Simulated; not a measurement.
Isomers of C₂H₈GaN, relaxed with PBE0-D4/def2-TZVP; electronic energies, one conformer each and not always the lowest. Functionals use def2-TZVPP; CBS adds triple-zeta CCSD(T) − MP2 to the MP2 limit of def2-TZVPP and def2-QZVPP.

Outer-core shells of Ga are correlated without core-valence functions. Scalar relativity is left out up to krypton. Spin–orbit coupling is left out.

Question: Order them by energy at frozen-core CCSD(T)/CBS, lowest first. (An estimate is asked.)
A. `[CH3][Ga]([CH3])[NH2]`
B. `C[CH](N)[GaH2]`
C. `CC[NH][GaH2]`
D. `C[N](C)[GaH2]`
E. `C[NH][GaH][CH3]`

Answer: A (0.0 kcal/mol), E (18.5 kcal/mol), C (25.0 kcal/mol), D (33.5 kcal/mol), B (46.4 kcal/mol).

Question: How do B2PLYP, PBE0-D4, PBE-D4, B3LYP-D4 place them (kcal/mol, against `[CH3][Ga]([CH3])[NH2]`)? (An estimate is asked.)

Answer: the program gave:
| isomer | B2PLYP | PBE0-D4 | PBE-D4 | B3LYP-D4 |
| --- | --- | --- | --- | --- |
| `CC[NH][GaH2]` | 23.2 | 22.2 | 21.8 | 21.8 |
| `C[NH][GaH][CH3]` | 17.4 | 16.8 | 16.3 | 16.3 |
| `C[CH](N)[GaH2]` | 45.8 | 42.6 | 40.7 | 43.4 |
| `C[N](C)[GaH2]` | 31.4 | 30.3 | 29.3 | 29.4 |

B3LYP here is the variant with VWN-RPA as its local correlation; programs differ in this.

Wall times of runs on species here: CCSD(T)/def2-TZVPP single point (5 runs), 11 s to 3.8 min each. They ran on 2 to 4 threads of various AMD EPYC, Arm Neoverse and Intel Xeon processors (where recorded), plus one NVIDIA H100 GPU for one of the runs. Some shared hosts and GPUs; development build.
